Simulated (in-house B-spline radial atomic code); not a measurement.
Successive ionisation energies of polonium; each step leads to the configuration of the next row (after the last: [Kr] 4d3/2(4) 4d5/2(3)). Dirac energy differences include first-order Breit, QED and recoil terms. NIST's values go from ground level to ground level; the uncertainty of those that are theory runs from under 0.1 % in few-electron ions to several per cent in heavy many-electron ones. Computed with a radial B-spline atomic code at the basis-set limit: Dirac-Hartree-Fock, jj configuration that fills j = l - 1/2 first, finite nuclei.

A number in brackets counts the electrons of a j subshell.

| ion | configuration | ionisation energy (eV) | tabulated value (eV) | tabulated kind | computed minus tabulated (eV) | highest orbital | largest mean radius (bohr) |
| --- | --- | --- | --- | --- | --- | --- | --- |
| Po35+ | [Kr] 4d10 4f5/2(3) | 1423.4 | 1440 | tabulated theory | -16.6 | 4f5/2 | 0.37809 |
| Po36+ | [Kr] 4d10 4f5/2(2) | 1486.9 | 1510 | tabulated theory | -23.1 | 4f5/2 | 0.37519 |
| Po37+ | [Kr] 4d10 4f5/2(1) | 1551.5 | 1570 | tabulated theory | -18.5 | 4f5/2 | 0.37272 |
| Po38+ | [Kr] 4d10 | 1864.7 | 1865 | tabulated theory | -0.3 | 4d5/2 | 0.37057 |
| Po39+ | [Kr] 4d3/2(4) 4d5/2(5) | 1925.9 | 1923 | tabulated theory | 2.9 | 4d5/2 | 0.36881 |
| Po40+ | [Kr] 4d3/2(4) 4d5/2(4) | 1987.7 | 1986 | tabulated theory | 1.7 | 4d5/2 | 0.36705 |

Timing: 7 timed runs behind this needed 0.36 to 0.76 s of wall time each (median 0.59 s), on one thread (processor not recorded).
